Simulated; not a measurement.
Correlation energies from several functionals, in hartree. Species: Mg [Ne] 3s2; Pb4+ [Xe] 4f14 5d10; Sb3+ [Kr] 4d10 5s2. Calculated with a radial shooting solver on a logarithmic mesh with Libxc functionals: non-relativistic Kohn-Sham, exchange-only PBE, spin-polarised, spherical densities, point nucleus. Every spin shell is full or empty, so the densities are truly spherical. Functionals are evaluated on that one density, not self-consistently.

functional	Mg	Pb4+	Sb3+
PW92	-0.88652	-8.3665	-4.7265
VWN5	-0.89063	-8.4007	-4.7472
PZ	-0.88393	-8.3737	-4.7253
Chachiyo	-0.86940	-8.2784	-4.6663
PBE	-0.40739	-4.9251	-2.6210
PBEsol	-0.48189	-5.5038	-2.9658
AM05	-0.79693	-7.8939	-4.4055
OP (B88)	-0.44292	-4.2611	-2.4257
TPSS	-0.41205	-4.9229	-2.6237
SCAN	-0.41010	-4.9277	-2.6173
B95	-0.46783	-6.1362	-3.2223

Timing: 3 timed runs behind this needed 0.18 to 0.37 s of wall time each, on one thread (processor not recorded).
